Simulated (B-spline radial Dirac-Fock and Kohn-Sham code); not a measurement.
**Form factor and incoherent scattering function of Lr**

System: the free lawrencium atom in the configuration [Rn] 5f14 7s1 7p2 (not the ground configuration).

Calculated with a radial finite-basis atomic code, using configuration-average Dirac-Fock orbitals. f₀ is the Fourier transform of the spherical electron density, S the Waller-Hartree incoherent function, and s = sin θ/λ.

| s (Å⁻¹) | f₀ | S |
| --- | --- | --- |
| 0 | 103.000 | 0.000 |
| 0.05 | 101.098 | 2.412 |
| 0.1 | 97.260 | 5.909 |
| 0.15 | 93.058 | 9.309 |
| 0.2 | 88.556 | 12.550 |
| 0.25 | 83.807 | 15.517 |
| 0.3 | 79.022 | 18.245 |
| 0.35 | 74.408 | 20.830 |
| 0.4 | 70.099 | 23.323 |
| 0.45 | 66.155 | 25.723 |
| 0.5 | 62.582 | 28.019 |
| 0.6 | 56.446 | 32.311 |
| 0.7 | 51.410 | 36.279 |
| 0.8 | 47.208 | 39.954 |
| 0.9 | 43.641 | 43.339 |
| 1 | 40.563 | 46.474 |
| 1.1 | 37.860 | 49.404 |
| 1.2 | 35.444 | 52.142 |
| 1.4 | 31.211 | 56.984 |
| 1.6 | 27.531 | 60.928 |
| 1.8 | 24.298 | 64.136 |
| 2 | 21.519 | 66.869 |
| 2.5 | 16.597 | 72.672 |
| 3 | 13.898 | 77.604 |
| 3.5 | 12.188 | 81.665 |
| 4 | 10.717 | 84.836 |
| 5 | 8.056 | 89.243 |
| 6 | 6.226 | 92.230 |

f₀ starts at the number of electrons, 103, and has fallen to half at s ≈ 0.70 Å⁻¹. The sum of ⟨r²⟩ over the electrons is 118.2 bohr². It fixes the forward electron scattering factor, f_e(0) = (a₀/3)Σ⟨r²⟩ = 20.844 Å.
